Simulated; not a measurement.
The radium ion Ra3+, 85 electrons, occupied as [Xe] 4f14 5d10 6s1.5 6p5 5f0.5 (fractional occupations, a model configuration).

Calculated with a radial shooting solver on a logarithmic mesh with Libxc functionals: Dirac Kohn-Sham, PW91, spin-unpolarised, spherical densities, point nucleus; open shells are shared between the two j in proportion to 2j + 1.

Energy parts (Ry):
| part | energy |
|---|---|
| total | -50099.6928 |
| kinetic | 60100.6289 |
| electron-nucleus | -128059.5334 |
| Hartree | 18745.4459 |
| exchange-correlation | -886.2342 |

Orbitals (lengths in bohr, moments of r in powers of bohr; <r^-3> diverges for s and p1/2):
1s1/2: occ. 2; eigenvalue (Ry) -7648.015
2s1/2: occ. 2; eigenvalue (Ry) -1405.545
2p1/2: occ. 2; eigenvalue (Ry) -1353.153
2p3/2: occ. 4; eigenvalue (Ry) -1126.964; <r^-3> 30090
3s1/2: occ. 2; eigenvalue (Ry) -349.9517
3p1/2: occ. 2; eigenvalue (Ry) -326.2341
3p3/2: occ. 4; eigenvalue (Ry) -274.7440; <r^-3> 7320
3d3/2: occ. 4; eigenvalue (Ry) -236.6806; <r^-3> 1296
3d5/2: occ. 6; eigenvalue (Ry) -226.0092; <r^-3> 1022
4s1/2: occ. 2; eigenvalue (Ry) -87.22564
4p1/2: occ. 2; eigenvalue (Ry) -76.70341
4p3/2: occ. 4; eigenvalue (Ry) -63.59331; <r^-3> 1879
4d3/2: occ. 4; eigenvalue (Ry) -46.68827; <r^-3> 308.3
4d5/2: occ. 6; eigenvalue (Ry) -44.25445; <r^-3> 237.0
4f5/2: occ. 6; eigenvalue (Ry) -22.12587; <r^-3> 56.31
4f7/2: occ. 8; eigenvalue (Ry) -21.52071; <r^-3> 52.99
5s1/2: occ. 2; eigenvalue (Ry) -19.57716
5p1/2: occ. 2; eigenvalue (Ry) -15.66735
5p3/2: occ. 4; eigenvalue (Ry) -12.78720; <r^-3> 410.3
5d3/2: occ. 4; eigenvalue (Ry) -7.12419; <r^-3> 52.91
5d5/2: occ. 6; eigenvalue (Ry) -6.71425; <r^-3> 40.07
5f5/2: occ. 0.214286; eigenvalue (Ry) -1.39829; <r^-3> 2.871
5f7/2: occ. 0.285714; eigenvalue (Ry) -1.36967; <r^-3> 2.628
6s1/2: occ. 1.5; eigenvalue (Ry) -4.30480
6p1/2: occ. 1.66667; eigenvalue (Ry) -3.23280
6p3/2: occ. 3.33333; eigenvalue (Ry) -2.77081; <r^-3> 64.95
6d3/2: occ. 0; eigenvalue (Ry) -1.52357; <r^-3> 5.684
6d5/2: occ. 0; eigenvalue (Ry) -1.47955; <r^-3> 4.346
7s1/2: occ. 0; eigenvalue (Ry) -1.47345
7p1/2: occ. 0; eigenvalue (Ry) -1.18250
7p3/2: occ. 0; eigenvalue (Ry) -1.07858; <r^-3> 15.46

The highest occupied level is 5f7/2 at -18.635 eV. The configuration is held as typed, so some empty levels lie below it. Summed over all electrons, <r^2> = 51.73 bohr^2, which gives a Langevin (diamagnetic) susceptibility term of -41 x 10^-6 cm^3/mol.

Time and hardware: the run behind this took 0.19 s (wall time) on one thread (processor not recorded).
